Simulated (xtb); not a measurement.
xtb input (GFN-FF):

```bash
xtb mol.xyz --gfnff --opt tight --chrg 1 --uhf 0
```
mol.xyz:
```
2

Mg    -0.00000000    -0.00000000    -0.73115577
F      0.00000000     0.00000000     0.97487436
```

End of the output:

```
         :::::::::::::::::::::::::::::::::::::::::::::::::::::
         ::                     SUMMARY                     ::
         :::::::::::::::::::::::::::::::::::::::::::::::::::::
         :: total energy               1.509285948747 Eh    ::
         :: gradient norm              0.000000007212 Eh/a0 ::
         ::.................................................::
         :: bond energy               -0.049879550912 Eh    ::
         :: angle energy               0.000000000000 Eh    ::
         :: torsion energy             0.000000000000 Eh    ::
         :: repulsion energy           0.000578230694 Eh    ::
         :: electrostat energy         1.558781152071 Eh    ::
         :: dispersion energy         -0.000193883106 Eh    ::
         :: HB energy                  0.000000000000 Eh    ::
         :: XB energy                  0.000000000000 Eh    ::
         :: bonded atm energy          0.000000000000 Eh    ::
         :: external energy            0.000000000000 Eh    ::
         :: add. restraining           0.000000000000 Eh    ::
         :: total charge               1.000000000000 e     ::
         :::::::::::::::::::::::::::::::::::::::::::::::::::::

           -------------------------------------------------
          |                Property Printout                |
           -------------------------------------------------

molecular dipole:
                 x           y           z       tot (Debye)
 q only:       -0.000      -0.000       0.716       1.821
           -------------------------------------------------
          |                Geometry Summary                 |
           -------------------------------------------------

      molecular mass/u    :       43.3034548
   center of mass at/Å    :       -0.0000000      -0.0000000       0.0021937
  moments of inertia/u·Å² :        0.0000000E+00   0.4067191E+02   0.4067191E+02
rotational constants/cm⁻¹ :             Infinity   0.4144785E+00   0.4144785E+00

optimized geometry written to: xtbopt.xyz

           -------------------------------------------------
          | TOTAL ENERGY                1.509285948747 Eh   |
          | GRADIENT NORM               0.000000007212 Eh/α |
           -------------------------------------------------
########################################################################
[WARNING] Runtime exception occurred
-1- gfnff_setup: Could not read topology file.
########################################################################

------------------------------------------------------------------------
------------------------------------------------------------------------
 total:
 SCF:
 ANC optimizer:
```
